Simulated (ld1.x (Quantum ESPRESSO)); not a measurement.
H (Z = 1) TM: all-electron and pseudo phase curves

H, norm-conserving Troullier–Martins (Kleinman–Bylander form), made with ld1.x (Quantum ESPRESSO) 7.5 (PW91, scalar-relativistic). Core none, reference 1s1. Waves: 1s (bound): rc 1.35 bohr; 2p channel at -0.05 Ry: rc 1.25 bohr. Local part: the p channel. Core correction: none.

The phase is arctan(r·u′/u) with u = r·R(r), unwrapped; energies in Ry, scanned from -2 to 5 Ry. A pole is an energy at which the radial function vanishes at the test radius. The pseudo phase is shifted by a multiple of π to meet the all-electron one at the reference energy, and phase errors are pseudo minus all-electron; the curves can meet again beyond the range given. Levels narrower than the energy grid can be missing from the lists of poles.

Q: For each channel, where are the poles, and over which energies does the pseudopotential scatter like the atom?

A:

```
channel  radius (bohr)  reference energy (Ry)  poles, all-electron  poles, pseudo  unbroken range about the reference energy with phases within 0.05 rad  phase error 1 Ry above the reference energy (rad)
      s           1.50                  -0.48                 1.45           1.47                                                        the whole range                                             +0.001
      p           1.50                  -0.05                 none           none                                                        the whole range                                             +0.000
```

Phases in the p channel:

```csv
E (Ry),all-electron,pseudo
-2.00,1.175,1.175
-1.52,1.143,1.143
-1.04,1.101,1.101
-0.56,1.048,1.048
-0.08,0.978,0.978
0.40,0.880,0.880
0.88,0.739,0.739
1.36,0.523,0.524
1.84,0.201,0.201
2.32,-0.219,-0.219
2.80,-0.623,-0.622
3.28,-0.918,-0.917
3.76,-1.113,-1.112
4.24,-1.244,-1.243
4.72,-1.336,-1.335
```

Run time: the run behind this took 1.2 s of wall time on one thread (processor not recorded).
